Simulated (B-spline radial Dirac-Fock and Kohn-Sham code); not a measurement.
**Elastic and transport cross sections of roentgenium for electrons**

Calculated with a B-spline atomic structure program, using relativistic (Dirac) partial waves in the static field of the Dirac-Fock atom with Furness-McCarthy exchange, without polarisation or absorption potentials. σ_tr1 and σ_tr2 weight the cross section with 1 − P₁ and 1 − P₂ of cos θ; "backward" is the share scattered beyond 90°.

```
energy (eV)  σ (a₀²)  σ_tr1 (a₀²)  σ_tr2 (a₀²)  σ/σ_tr1  backward (%)
      33600     2.05       0.0444       0.0786     46.2          0.55
      33800     2.05       0.0440       0.0780     46.5          0.54
      49900     1.65       0.0251       0.0464     65.5          0.38
      50000     1.64       0.0251       0.0463     65.6          0.38
      61700     1.46       0.0185       0.0349     79.0          0.31
      64000     1.43       0.0176       0.0332     81.6          0.30
      66000     1.41       0.0168       0.0318     83.9          0.29
      79800     1.27       0.0128       0.0246     99.4          0.24
      97900        ?            ?            ?        ?             ?
     100000     1.12      0.00922       0.0181      122          0.19
     102000     1.11      0.00896       0.0177      124          0.19
     116000     1.04      0.00745       0.0148      139          0.16
     131000    0.976      0.00626       0.0126      156          0.14
     146000    0.924      0.00536       0.0109      173          0.13
     200000    0.796      0.00342      0.00711      233         0.088
     300000    0.672      0.00192      0.00412      351         0.053
```

Question: Fill in the row for 97.9 keV.

Answer: σ = 1.14 a₀², σ_tr1 = 0.00951 a₀², σ_tr2 = 0.0187 a₀², σ/σ_tr1 = 119, backward 0.19 %. The ratio σ/σ_tr1 is roughly the number of elastic collisions that randomise the direction.
